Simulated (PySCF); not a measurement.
**Oscillator strengths, rates and cross-sections**

Compound: C5H9ClSSi.
InChI=1S/C5H9ClSSi/c1-3-4(2)5(6)7-8/h3H,1H2,2,8H3/b5-4+

Computed with TDDFT CAM-B3LYP/def2-SVPD, vertical, gas phase, core orbitals frozen in the response (PySCF 2.14.0, density-fitted response routines). The structure is a single GFN2-xTB conformer in the gas phase; no vibrational or solvent corrections. Torsions of this conformer, `[CH2:1]=[CH:2]/[C:3]([CH3:4])=[C:5](\[Cl:6])[S:7][SiH3:8]`: C1–C2–C3–C4 0°, C3–C5–S7–Si8 178°.

A / s⁻¹ = 0.6670 f (ν̃ / cm⁻¹)² and τ = 1/A in vacuum; |μ| follows from f = (2/3) ΔE |μ|² (atomic units, 1 au = 2.5417 D); ∫σ dE = 109.76 f Mb·eV.

The rates are for emission to S0 at the absorption energy, with no other channel.

Energies and rates of the computed singlets with f of 0.002 or more:

| state | ν̃ (cm⁻¹) | A (s⁻¹) |
| --- | --- | --- |
| S1 | 39020 | 5.13×10⁸ |
| S2 | 39150 | 2.13×10⁸ |
| S3 | 44800 | 2.35×10⁷ |
| S4 | 48770 | 1.16×10⁷ |
| S5 | 50990 | 3.57×10⁶ |
| S6 | 52480 | 1.47×10⁷ |
| S7 | 53580 | 1.18×10⁸ |
| S8 | 53970 | 4.18×10⁷ |

Question: Which f and |μ| stand behind these rates?

Answer: f = A / (0.6670 ν̃²), and |μ| follows from f:

```json
{"state": "S1", "f": "0.505", "|μ| (D)": "5.25", "τ": "1.9 ns", "main configurations (H = HOMO, L = LUMO)": "H→L (70%), H→L+1 (22%)"}
{"state": "S2", "f": "0.208", "|μ| (D)": "3.36", "τ": "4.7 ns", "main configurations (H = HOMO, L = LUMO)": "H→L+1 (58%), H→L (27%)"}
{"state": "S3", "f": "0.018", "|μ| (D)": "0.91", "τ": "43 ns", "main configurations (H = HOMO, L = LUMO)": "H→L+2 (89%)"}
{"state": "S4", "f": "0.0073", "|μ| (D)": "0.56", "τ": "86 ns", "main configurations (H = HOMO, L = LUMO)": "H→L+6 (20%), H→L+3 (18%), H→L+4 (16%)"}
{"state": "S5", "f": "0.0021", "|μ| (D)": "0.29", "τ": "280 ns", "main configurations (H = HOMO, L = LUMO)": "H→L+3 (51%), H→L+4 (16%), H-1→L+1 (10%)"}
{"state": "S6", "f": "0.0080", "|μ| (D)": "0.57", "τ": "68 ns", "main configurations (H = HOMO, L = LUMO)": "H→L+5 (36%), H→L+4 (35%), H→L+3 (14%)"}
{"state": "S7", "f": "0.062", "|μ| (D)": "1.57", "τ": "8.5 ns", "main configurations (H = HOMO, L = LUMO)": "H-1→L (65%), H-2→L (21%)"}
{"state": "S8", "f": "0.022", "|μ| (D)": "0.92", "τ": "24 ns", "main configurations (H = HOMO, L = LUMO)": "H-2→L (66%), H-1→L (20%)"}
```

Question: Suppose S1 emitted 0.3 eV lower with the same transition dipole. How would A change?

Answer: At fixed |μ|, A goes as the cube of the energy: (4.54/4.84)³ = 0.83, which makes τ about 2.4 ns.

Question: How much energy does a mole of photons resonant with S1 carry?

Answer: 4.838 eV × 96.485 = 467 kJ/mol (112 kcal/mol).

Question: What is the integrated cross-section of all computed states together?

Answer: Σf = 0.831 over S1 to S8, so 109.76 × Σf ≈ 91.3 Mb·eV.

Time and hardware: the TDDFT CAM-B3LYP/def2-SVPD run behind this (17 atoms in its input) needed 2.5 min of wall time on one thread of Arm Neoverse N1, with a peak memory of 1.2 GiB. The host was shared with other jobs.
